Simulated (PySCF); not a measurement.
# GePH4ClO5

GePH4ClO5 is a molecule drawn to mimic a surface site (built as: Ge site whose three back bonds go to OH, Cl, OP(=O)(OH)2; end group H), neutral, singlet. The structure, one conformer, was relaxed in the gas phase by PBE0-D3(BJ)/def2-SVP. No frequency run checks that it is a minimum.

SMILES: O=P(O)(O)[O][GeH]([OH])[Cl]

```tsv
atom	x (Å)	y (Å)	z (Å)
Ge1	1.589	-0.951	-0.769
O2	2.292	-0.551	0.766
Cl3	0.521	-2.840	-0.683
O4	0.240	0.201	-1.113
P5	-0.845	0.432	0.052
O6	-0.251	0.271	1.400
O7	-1.482	1.861	-0.224
O8	-2.062	-0.541	-0.332
H9	2.570	-0.929	-1.926
H10	1.559	-0.237	1.341
H11	-2.039	1.885	-1.012
H12	-1.777	-1.468	-0.350
```

Shieldings: GIAO PBE0/pcSseg-1. Shifts are against computed references at the same level: H TMS (σ 31.27 ppm). Core levels by delta-SCF with SCAN, pcX-2 on the ionised atom and pcseg-1 elsewhere, spin-free X2C (2p3/2 is the spin-free 2p value less a third of a first-order spin-orbit splitting); from the vacuum level, for chosen atoms.

Give the shieldings and core levels atom by atom.


```csv
atoms,bonded to,σ (ppm),δ (ppm),core level (eV)
Ge1,1 Cl + 2 O + 1 H,1302.8,-,-
O2,1 Ge + 1 H,234.4,-,1s 538.49
Cl3,1 Ge,846.8,-,2p3/2 206.29
O4,1 Ge + 1 P,163.3,-,1s 538.97
P5,4 O,315.8,-,2p3/2 140.66
O6,1 P,168.0,-,1s 537.60
O7,1 P + 1 H,232.0,-,-
O8,1 P + 1 H,210.9,-,-
H9,1 Ge,25.36,5.90,-
H10,1 O,24.95,6.32,-
H11,1 O,27.68,3.59,-
H12,1 O,27.37,3.90,-
```

Values are those of this one static structure; atoms that internal rotation interchanges would show their mean in an NMR spectrum.

Which of O2, O4, O6 holds its core electrons tightest, and by how much against the loosest?

O4 (bonded to 1 Ge + 1 P), by 1.37 eV over O6 (bonded to 1 P).

By CAM-B3LYP/def2-SVPD (TDDFT singlets, Tamm-Dancoff triplets, ionisation by delta-SCF), where does absorption start, and what does vertical ionisation take?

The lowest singlet lies at 7.42 eV (f 0.020), the strongest of the first 6 at 7.86 eV (f 0.050), the lowest triplet at 6.84 eV; vertical ionisation takes 11.70 eV.

Shieldings and excitations lack spin-orbit coupling, which matters at and next to atoms heavier than Zn.

Run times: 3 timed runs behind this (inputs of 12 atoms) took 45 s to 9.1 min of wall time each, on one thread of Arm Neoverse V1. Among them: PBE0/pcSseg-1 NMR shielding, 45 s; TDDFT CAM-B3LYP/def2-SVPD, 9.1 min. Each time covers all that its run computed. The hosts were shared, so the times are rough.
